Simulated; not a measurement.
Task: Neutral protactinium: order these configurations by energy. Calculated with a radial shooting solver on a logarithmic mesh with Libxc functionals: scalar-relativistic Kohn-Sham, r2SCAN, spin-polarised, spherical densities, finite nucleus; meta-GGA in the generalised Kohn-Sham scheme; Fermi nuclear charge, rms radius of each element as measured or else 0.836 A^(1/3) + 0.57 fm. Open shells are filled with parallel spins first. [Rn] 5f1 6d1 7s2 7p1; [Rn] 5f1 6d2 7s2; [Rn] 5f2 6d1 7s2; [Rn] 5f2 7s2 7p1; [Rn] 5f3 7s2.

Result: From the lowest, in eV above it: [Rn] 5f2 6d1 7s2 0.000; [Rn] 5f3 7s2 0.703; [Rn] 5f1 6d2 7s2 0.810; [Rn] 5f2 7s2 7p1 1.710; [Rn] 5f1 6d1 7s2 7p1 3.486.

Timing: 5 timed runs behind this took 0.31 to 3.8 s of wall time each (median 0.33 s), on one thread (processor not recorded).
